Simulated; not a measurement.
The numbers below are computed, except where a source is named.
Species: Hs XI. Configuration: [Rn] 5f12. Level of theory: scalar-relativistic Kohn-Sham, LB94 model potential, spin-polarised, spherical densities, finite nucleus; open shells are filled with parallel spins first (spin-orbit coupling, left out, can overturn this in heavy ions); Fermi nuclear charge, rms radius 5.97 fm (estimated from 0.836 A^(1/3) + 0.57 fm) (a radial shooting solver on a logarithmic mesh with Libxc functionals).

X-ray form factor f0, the Fourier transform of the density (f0(0) = 98):

sin(theta)/lambda (1/angstrom),f0 (electrons)
0.05,97.459
0.1,95.881
0.15,93.385
0.2,90.154
0.25,86.401
0.3,82.342
0.4,74.065
0.5,66.427
0.6,59.882
0.8,49.893
1,42.769
1.25,36.212
1.5,31.158
2,23.307

The run behind this took 0.25 s on one thread (processor not recorded).
